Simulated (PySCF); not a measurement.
Cu(NH3)(SeMe), CH6CuNSe (singlet state).
Bonds: Cu1–N2, Cu1–Se6, Se6–C7. Hydrogens: H3, H4, H5 on N2; H8, H9, H10 on C7.

The calculation used PySCF 2.14.0, PBE0-D3(BJ)/def2-SVP geometry optimisation, gas phase.

(1) What internal coordinates does the optimisation give?

Answers

(1) 
```
                bond  length (pm)
              Cu1–N2        197.0
             Cu1–Se6        224.6
 N2–H3, N2–H4, N2–H5        102.1
              Se6–C7        196.7
C7–H8, C7–H9, C7–H10        109.9
```

Bonds in one row agree within 1 pm and their mean is given. A selection of angles:
```
     angle  degrees
N2–Cu1–Se6    178.2
 Cu1–N2–H3    112.4
  H3–N2–H4    106.8
Cu1–Se6–C7     99.3
 Se6–C7–H8    111.5
 Se6–C7–H9    107.5
  H8–C7–H9    108.4
 H8–C7–H10    109.4
```

N2 (nitrogen bonded to Cu and 3 H) is tetrahedral (angles from 106.6° to 112.4°). The 4 heavy atoms lie in one plane (0.002 Å rms).

Point group: near Cs, missed by 0.11 Å at most; the miss may be what the optimiser left on a soft mode. PBE0-D3(BJ)/def2-SVP frequencies: not computed here.

Time and hardware: the PBE0-D3(BJ)/def2-SVP geometry optimisation behind this (10 atoms in its input) took 1.8 min (wall time) on one thread of Intel Xeon at 2.5 GHz, with a peak memory of 0.47 GiB. The host was shared with other jobs, which can slow a run.
